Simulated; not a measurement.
C2H7AlOSi (`C=[C]([AlH2])[SiH2]O`). Charge 0, multiplicity 1. Geometry: relaxed with PBE0-D4/def2-TZVP. It is one conformer, not always the lowest.

```xyz
12

C    -1.404   -0.957   -0.620
C    -0.453   -0.278    0.039
Al   -0.137   -0.769    1.896
Si    0.507    1.032   -0.841
O     2.102    0.656   -0.619
H    -1.650   -0.769   -1.667
H    -1.994   -1.746   -0.150
H     0.787    0.099    2.848
H    -0.890   -2.063    2.428
H     0.148    1.060   -2.290
H     0.236    2.385   -0.271
H     2.747    1.351   -0.753
```

Problem. What is the dipole moment at B3LYP/def2-TZVPP? (Estimate.)

Solution. Computed: 0.97 D, with components (-0.07, 0.67, -0.70) D in this frame, pointing from negative to positive charge.

Problem. And with PBE, r2SCAN, ωB97M-V? (An estimate is asked.)

Solution. The program gave: PBE 0.92 D, r2SCAN 0.95 D, ωB97M-V 0.95 D.

Problem. Give the Mulliken charges with B3LYP, ωB97M-V, r2SCAN in def2-TZVPP. (Best estimate.)

Solution. The calculation gave: 
| atom | B3LYP | ωB97M-V | r2SCAN |
| --- | --- | --- | --- |
| C1 | -0.18 | -0.16 | -0.08 |
| C2 | -0.20 | -0.30 | -0.32 |
| Al3 | 0.40 | 0.39 | 0.48 |
| Si4 | 0.49 | 0.43 | 0.52 |
| O5 | -0.41 | -0.39 | -0.42 |
| H6 | 0.10 | 0.10 | 0.07 |
| H7 | 0.11 | 0.11 | 0.08 |
| H8 | -0.14 | -0.11 | -0.15 |
| H9 | -0.14 | -0.11 | -0.16 |
| H10 | -0.11 | -0.06 | -0.11 |
| H11 | -0.11 | -0.07 | -0.11 |
| H12 | 0.18 | 0.17 | 0.20 |

B3LYP here is the variant with VWN-RPA as its local correlation; programs differ in this.

Wall times of runs on this molecule (12 atoms): PBE0-D4/def2-TZVPP single point, 3.5 s; B97M-V/def2-TZVPP single point, 11 s; wB97M-V/def2-TZVPP single point, 13 s; PBE0-D4/def2-TZVP relaxation, 2.8 min; PBE0-D4/def2-TZVP vibrational analysis, 2.9 min. They ran on 4 threads (processor not recorded). The program was a development build.
